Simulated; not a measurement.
Reading a saddle point

A first-order saddle point of Si2NH9O, closed shell, PBE0-D4/def2-TZVP, with one imaginary mode of 1035i cm⁻¹:

```
13
angstrom
Si -0.8725 0.3224 0.7111
H -0.0397 -0.7262 1.7860
H -1.2940 0.9996 -0.5737
H -2.1746 -0.1533 1.2500
N 0.0323 1.6178 1.3545
H 0.2475 -1.2324 0.7340
O -0.0727 -1.0423 -0.2907
Si 0.7581 -0.9793 -1.7498
H -0.0532 2.5486 0.9823
H 0.5007 1.5763 2.2430
H 1.7076 -2.1162 -1.7422
H 1.4840 0.3065 -1.8574
H -0.2236 -1.1215 -2.8470
```

Basis: def2-TZVPP and def2-QZVPP; cores frozen in the correlated methods. Extrapolation: Hartree–Fock as exp(−7.88 √X), correlation as X^−2.97.

Task: Which contacts change along the imaginary mode, and what lies on either side? (Judge from chemistry; the calculation decides.)

Result: Computed: The step is SiNH₅ ([NH2][SiH3]) + SiH₄O ([OH][SiH3]) → Si₂NH₇O ([NH2][SiH2][O][SiH3]) + H₂, with the molecules in contact on both sides. Shortening one way: Si1–O7, H2–H6; lengthening the same way: Si1–H2, H6–O7.
```json
{"pair": "Si1–O7", "one side (Å)": "3.14", "saddle (Å)": "1.87", "other side (Å)": "1.64"}
{"pair": "H2–H6", "one side (Å)": "2.79", "saddle (Å)": "1.20", "other side (Å)": "0.75"}
{"pair": "Si1–H2", "one side (Å)": "1.49", "saddle (Å)": "1.72", "other side (Å)": "3.84"}
{"pair": "H6–O7", "one side (Å)": "0.96", "saddle (Å)": "1.09", "other side (Å)": "2.91"}
```

Task: Which side is lower, and how far does the saddle lie above each? (Judge from chemistry; the value comes from the calculation.)

Result: Computed: The side with Si1–O7, H2–H6 short is lower by 1.101 eV; the saddle lies 2.474 eV above it and 1.373 eV above the other (CCSD(T) at an estimated basis limit (MP2 extrapolated from triple and quadruple zeta, plus CCSD(T) − MP2 in triple zeta); electronic energies).

The T1 diagnostic stays at or below 0.012.

Labels in which every atom is bracketed show which atoms are joined, not bond orders.

For scale, one of the runs: CCSD(T)/def2-TZVPP, 272 basis functions, launched by `dft run in.yaml --threads 8 --pin off --events-out ev --progress --plain --max-ram 19148MiB`. Hardware: 8 CPU threads of an Intel Xeon Platinum 8259CL, shared host. Wall time 59 s; peak host memory 6.9 GiB.
